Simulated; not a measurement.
Reaction (redistribution): `[SiH3][Zn][GaH2]` + `C[SiH](N)Cl` → `[SiH3][Zn][Cl]` + `C[SiH](N)[GaH2]`

Calculated with an electronic-structure code (gas phase, PBE0-D4/def2-TZVP geometries, no zero-point term in ΔE). CCSD(T)/CBS adds triple-zeta CCSD(T) − MP2 to the extrapolated MP2 energy (def2 sets, frozen cores). DFT in def2-TZVPP. For Ga outer-core shells are correlated without core-valence functions, which leaves a few kJ/mol of doubt a bond. Scalar relativity is left out up to krypton. One conformer a species, not always the lowest.

`[SiH3][Zn][GaH2]`:

```xyz
8

Si    1.771   -0.850    0.831
Zn   -0.229    0.109   -0.106
Ga   -2.277    1.094   -1.068
H     2.882    0.143    0.933
H     2.289   -1.986    0.012
H     1.549   -1.384    2.208
H    -3.526    0.225   -1.506
H    -2.459    2.649   -1.303
```

`C[SiH](N)Cl`:

Z-matrix (Å, degrees):
```
C
Si 1 1.853
H 1 1.092 2 110.6
H 1 1.092 2 110.4 3 120.5
H 1 1.093 2 110.6 3 -119.3
N 2 1.706 1 110.0 3 179.0
Cl 2 2.081 1 106.9 3 55.1
H 2 1.480 1 113.9 3 -60.4
H 6 1.008 2 119.7 1 169.1
H 6 1.008 2 120.0 1 -47.8
```

`[SiH3][Zn][Cl]`:

Cartesian coordinates in Å:
```
Si -0.835 0.189 0.173
Zn 1.411 -0.319 -0.293
Cl 3.435 -0.776 -0.710
H -1.707 -0.982 -0.114
H -1.003 0.557 1.604
H -1.300 1.331 -0.660
```

`C[SiH](N)[GaH2]`:

Cartesian coordinates in Å:
```
C -0.867 -0.681 -1.350
Si -0.345 0.313 0.150
N 0.664 1.616 -0.380
Ga 0.897 -0.953 1.788
H -1.524 -1.503 -1.055
H -1.418 -0.052 -2.056
H -0.003 -1.098 -1.871
H -1.619 0.759 0.815
H 1.257 2.081 0.288
H 0.316 2.276 -1.060
H 0.563 -2.457 2.125
H 2.081 -0.301 2.607
```

(1) Is it downhill or uphill in electronic energy at CCSD(T)/CBS, and by how much? (Best estimate.)

(2) What do these levels give: PBE-D4, revPBE-D4, r2SCAN, CAM-B3LYP, HF/def2-SVP, SCS-MP2/def2-QZVPP? (An estimate is asked.)

Largest T1 diagnostic among the species: 0.014.

## Answers

(1) Computed: Nearly level: ΔE = 0.0 kJ/mol.

(2) The program gave: PBE-D4 4.3, revPBE-D4 4.6, r2SCAN 2.8, CAM-B3LYP 4.5, HF/def2-SVP 6.6, SCS-MP2/def2-QZVPP 1.0 kJ/mol.

Leaving LDA and LC-ωPBE aside and taking each functional with its dispersion term where it has one, the values, not all of them listed here, spread over 7.2 kJ/mol, from ωB97X-V to ωB97M-V. At CCSD(T), def2-SVP lies +14.3 kJ/mol from the extrapolated value and def2-TZVPP +2.2 kJ/mol.

Wall times of runs on species here (6 to 12 atoms): revPBE-D4/def2-TZVPP single point (4 runs), 1.9 to 2.6 s each on 2 to 4 threads; LC-wPBE/def2-TZVPP single point (3 runs), 2.7 to 3.4 s each on 2 to 4 threads; CCSD(T)/def2-SVP single point (2 runs), 3.5 to 8.5 s each on 2 to 4 threads; wB97M-V/def2-TZVPP single point (4 runs), 12 to 16 s each on 2 to 4 threads; MP2/def2-QZVPP single point (2 runs), 30 to 36 s each on 2 to 4 threads; CCSD(T)/def2-TZVPP single point (2 runs), 6 s to 3.9 min each on 2 to 4 threads, plus one NVIDIA H100 GPU for one of the runs. They ran on various AMD EPYC and Arm Neoverse processors (where recorded). Some hosts and some GPUs were shared, and the program was a development build.
